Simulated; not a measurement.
Consider the formal exchange of groups at the Si–H bond: `[SiH3][GeH3]` + `COC(F)F` → `CO[SiH2][GeH3]` + `FCF`.

Gas-phase electronic energies from the program, PBE0-D4/def2-TZVP geometries. CBS: MP2 limit from def2 TZ/QZ plus the TZ coupled-cluster correction, frozen cores. This one scheme is used for every species. DFT in def2-TZVPP. For Ge outer-core shells are correlated without core-valence functions, which leaves a few kJ/mol of doubt a bond. Scalar relativity is left out up to krypton. One conformer a species, not always the lowest.

`[SiH3][GeH3]`:

```xyz
8

Si   -0.713   -0.331   -0.907
Ge    0.700    0.324    0.890
H    -2.001   -0.855   -0.379
H    -0.057   -1.393   -1.713
H    -0.995    0.835   -1.786
H     0.034    1.429    1.726
H     2.039    0.862    0.356
H     0.993   -0.871    1.812
```

`COC(F)F`:

Z-matrix (Å, degrees):
```
C
O 1 1.417
H 1 1.093 2 111.2
H 1 1.096 2 110.9 3 122.1
H 1 1.088 2 106.4 3 -119.3
C 2 1.349 1 113.9 3 -66.8
F 6 1.336 2 107.6 1 -172.4
F 6 1.360 2 111.2 1 70.3
H 6 1.099 2 113.6 1 -50.8
```

`CO[SiH2][GeH3]`:

Z-matrix (Å, degrees):
```
C
O 1 1.408
H 1 1.091 2 108.2
H 1 1.096 2 111.6 3 119.2
H 1 1.096 2 111.6 3 -119.3
Si 2 1.646 1 122.8 3 177.1
Ge 6 2.388 2 112.4 1 62.4
H 6 1.483 2 106.0 1 -176.9
H 6 1.493 2 110.4 1 -58.5
H 7 1.540 6 111.7 2 -61.8
H 7 1.538 6 111.6 2 59.1
H 7 1.539 6 109.8 2 179.0
```

`FCF`:

```xyz
5

F     0.160   -0.271   -1.271
C    -0.029    0.064    0.024
F     0.405   -0.954    0.801
H     0.564    0.955    0.248
H    -1.099    0.207    0.199
```

```json
{"level": "ωB97X-V", "ΔE (kcal/mol)": "-19.5"}
{"level": "PBE", "ΔE (kcal/mol)": "-18.3"}
{"level": "r2SCAN", "ΔE (kcal/mol)": "-19.1"}
{"level": "CCSD/def2-SVP", "ΔE (kcal/mol)": "-13.8"}
```

Question: What does CCSD(T)/CBS give? (An estimate is asked.)

Answer: The calculation gave: -22.0 kcal/mol. The listed levels differ from it by 2.5, 3.7, 2.9, 8.2 kcal/mol.

Largest T1 diagnostic among the species: 0.012.

The D4 term adds −1.0 kcal/mol with B3LYP and −0.6 kcal/mol with PBE0; it sums over pairs of atoms, weighted by their polarisabilities, and B3LYP, whose exchange is more repulsive, gets the larger term. Leaving LDA and LC-ωPBE aside and taking each functional with its dispersion term where it has one, the values, not all of them listed here, spread over 3.3 kcal/mol, from BHLYP-D4 to PBE-D4. LDA lies +2.9 kcal/mol from PBE without D4. At CCSD(T), def2-SVP lies +8.7 kcal/mol from the extrapolated value and def2-TZVPP +1.4 kcal/mol.

B3LYP here is the variant with VWN-RPA as its local correlation; programs differ in this.

CCSD(T)/CBS has its own doubt, a few kJ/mol and more with outer-core shells, so smaller differences from it don't rank the levels.

Wall-clock times of runs on species here (5 to 12 atoms): PBE-D4/def2-TZVPP single point (4 runs), 0.5 to 2.8 s each on 2 to 4 threads; BHLYP-D4/def2-TZVPP single point (4 runs), 0.5 to 3.8 s each on 2 to 4 threads; LC-wPBE/def2-TZVPP single point, 3 s on 4 threads; wB97X-V/def2-TZVPP single point (4 runs), 1.4 to 9.5 s each on 2 to 4 threads; CCSD(T)/def2-TZVPP single point (4 runs), 2.5 s to 3.8 min each on 2 to 4 threads, plus one NVIDIA H100 GPU for one of the runs; PBE0-D4/def2-TZVP vibrational analysis (4 runs), 7 s to 2.8 min each on 2 to 4 threads, plus one NVIDIA H100 GPU for one of the runs. They ran on AMD EPYC 7R13 or Arm Neoverse V1 (where recorded). Some hosts and some GPUs were shared with other jobs. The program was a development build.
